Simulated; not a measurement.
Reactions of BrH₆NSi₂ (`N[SiH]([SiH3])Br`).

Program: an electronic-structure code. Geometries: PBE0-D4/def2-TZVP. ΔE: electronic, gas phase. CCSD(T)/CBS is the MP2 limit (def2-TZVPP, def2-QZVPP) plus CCSD(T) − MP2 in def2-TZVPP, frozen cores. This one scheme is used for every species, atoms too. DFT in def2-TZVPP. No spin–orbit coupling; open shells (•) take unrestricted orbitals. Spin–orbit coupling would lower the free atoms: a little for Si; clearly for Br. Bonds to Br, Se are less sure, by a few kJ/mol each and by 10 to 20 or more in all where they break to atoms, as the def2 sets lack core-valence functions. Scalar relativity is left out up to krypton. Each species was taken in one conformer, which may not be the lowest.

```csv
reaction,PBE0-D4 (kcal/mol),HF/CBS(def2) (kcal/mol)
`N[SiH]([SiH3])Br` + CH₃OH → `CO[SiH](N)Br` + SiH₄,-23.0,-31.9
`N[SiH]([SiH3])Br` → `[SiH3]Br` + `N[SiH]`,45.4,36.0
`N[SiH]([SiH3])Br` → Br• + 6 H• + N• + 2 Si•,728.5,536.1
`N[SiH]([SiH3])Br` + `C=O` → `N[SiH](Br)C=O` + SiH₄,3.9,1.2
`N[SiH]([SiH3])Br` → `N[Si]Br` + SiH₄,31.9,24.8
`N[SiH]([SiH3])Br` + H₂Se → `N[SiH]([SeH])Br` + SiH₄,-14.8,-17.3
`N[SiH]([SiH3])Br` + H₂Se → `N[SiH]([SiH3])[SeH]` + HBr,9.6,12.2
`N[SiH]([SiH3])Br` + H₂ → `[SiH3][SiH2]Br` + NH₃,8.7,5.6
`N[SiH]([SiH3])Br` + CH₃OH → `CO[SiH](N)[SiH3]` + HBr,2.9,1.0
`N[SiH]([SiH3])Br` + H–F → `N[SiH](F)Br` + SiH₄,-31.7,-43.8
```

(1) Give the CCSD(T)/CBS values in the same order. (Best estimate.)

Largest T1 diagnostic: 0.015, for `C=O`.

Results:

(1) The calculation gave: -27.0, 41.4, 737.8, 2.3, 28.9, -16.7, 10.0, 9.3, 1.6, -35.3 kcal/mol.

Wall times of runs on species here (2 to 14 atoms): PBE0-D4/def2-TZVPP single point (19 runs), 0.05 to 7.5 s each on 2 to 4 threads, plus one NVIDIA H100 GPU for one of the runs; PBE0-D4/def2-TZVP vibrational analysis (16 runs), 0.15 s to 3.9 min each on 2 to 4 threads. They ran on various AMD EPYC, Arm Neoverse and Intel Xeon processors (where recorded). Some hosts and some GPUs were shared, so the times are rough. The program was a development build.
